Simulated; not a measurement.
Cf IV, configuration [Xe] 4f14 5d10 5f9 6s1 6p6 6f1 (not the ground configuration). Calculated with a radial shooting solver on a logarithmic mesh with Libxc functionals: scalar-relativistic Kohn-Sham, PW91, spin-unpolarised, spherical densities, finite nucleus; Fermi nuclear charge, rms radius 5.84 fm (estimated from 0.836 A^(1/3) + 0.57 fm).

Normalised radial functions P(r) = r R(r), r in bohr:

r,5p,6s,6p
0.002602,0.0320,0.1344,0.0132
0.004239,0.0668,0.1479,0.0276
0.006905,0.1338,0.1293,0.0552
0.01125,0.2469,0.0512,0.1019
0.01832,0.3887,-0.0925,0.1602
0.02985,0.4369,-0.2143,0.1796
0.04824,0.1497,-0.1102,0.0601
0.07859,-0.4646,0.2345,-0.1928
0.128,-0.4251,0.1662,-0.1680
0.2086,0.6954,-0.4015,0.2927
0.3398,0.2952,0.1165,0.0618
0.5535,-1.3845,0.5064,-0.5114
0.9017,-0.9328,-0.7728,0.3406
1.469,-0.1238,-0.9108,0.9548
2.393,-0.0025,-0.2082,0.4215
3.898,0.0000,-0.0085,0.0441
6.3,0.0000,0.0000,0.0007
10.26,0.0000,0.0000,0.0000

5p: eigenvalue -301.57 eV, 3 radial nodes at r = 0.0548, 0.157, 0.367 bohr, <r> = 0.666 bohr, 90 % of the charge inside 0.946 bohr. 6s: eigenvalue -92.834 eV, 5 radial nodes at r = 0.0137, 0.0571, 0.147, 0.322, 0.687 bohr, <r> = 1.27 bohr, 90 % of the charge inside 1.80 bohr. 6p: eigenvalue -58.690 eV, 4 radial nodes at r = 0.0546, 0.155, 0.353, 0.785 bohr, <r> = 1.56 bohr, 90 % of the charge inside 2.23 bohr.

Run time: the run behind this needed 0.18 s (wall time) on one thread of Arm Neoverse V2. The host was shared with other jobs.
